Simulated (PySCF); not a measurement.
Ga(H)(OH)2(PH3) (GaH6O2P), SMILES P.[OH][GaH][OH] (of its parts, which are bonded in the computed structure), neutral, multiplicity 1.

Geometry optimised at PBE-D3(BJ)/def2-SVP. The structure was generated by enumeration; whether it is a known compound was not checked. One conformer was computed; it need not be the lowest.

Calculation: TDA-PBE0/def2-SVPD (PySCF 2.14.0).

Vertical excitations. Isolated molecule, no solvent.

| state | energy (eV) | λ (nm) | f | main pairs |
|---|---|---|---|---|
| S1 | 6.47 | 192 | 0.049 | HOMO→LUMO 82 % |
| S2 | 6.61 | 188 | 0.003 | HOMO−1→LUMO 57 %, HOMO→LUMO+2 29 % |
| S3 | 6.73 | 184 | 0.083 | HOMO→LUMO+1 40 %, HOMO→LUMO+2 37 %, HOMO→LUMO 11 %, HOMO−1→LUMO 9 % |
| S4 | 6.87 | 180 | 0.154 | HOMO→LUMO+1 32 %, HOMO−1→LUMO 25 %, HOMO→LUMO+3 22 %, HOMO→LUMO+2 13 % |
| S5 | 7.05 | 176 | 0.051 | HOMO−1→LUMO+1 32 %, HOMO−1→LUMO+2 26 %, HOMO→LUMO+3 20 %, HOMO→LUMO+2 9 % |
| S6 | 7.13 | 174 | 0.087 | HOMO→LUMO+3 41 %, HOMO−1→LUMO+1 22 %, HOMO−1→LUMO+2 12 % |
| S7 | 7.24 | 171 | 0.024 | HOMO−1→LUMO+2 42 %, HOMO−1→LUMO+1 26 %, HOMO−2→LUMO 20 % |
| S8 | 7.33 | 169 | 0.054 | HOMO−2→LUMO 40 %, HOMO−1→LUMO+3 20 %, HOMO−1→LUMO+1 14 %, HOMO−1→LUMO+2 12 % |
| S9 | 7.50 | 165 | 0.007 | HOMO→LUMO+4 81 % |
| S10 | 7.56 | 164 | 0.031 | HOMO−2→LUMO+1 36 %, HOMO−1→LUMO+3 22 %, HOMO−3→LUMO 14 %, HOMO−2→LUMO+3 11 % |
| T1 | 5.71 | 217 | 0 | HOMO→LUMO 44 %, HOMO→LUMO+2 39 %, HOMO→LUMO+1 8 % |
| T2 | 5.87 | 211 | 0 | HOMO→LUMO+1 47 %, HOMO→LUMO 21 % |
| T3 | 6.28 | 198 | 0 | HOMO−1→LUMO 39 %, HOMO→LUMO+1 21 %, HOMO→LUMO+2 17 % |
| T4 | 6.36 | 195 | 0 | HOMO−1→LUMO 35 %, HOMO→LUMO+2 19 %, HOMO→LUMO 17 %, HOMO→LUMO+1 6 % |
Triplets are in the Tamm–Dancoff approximation.
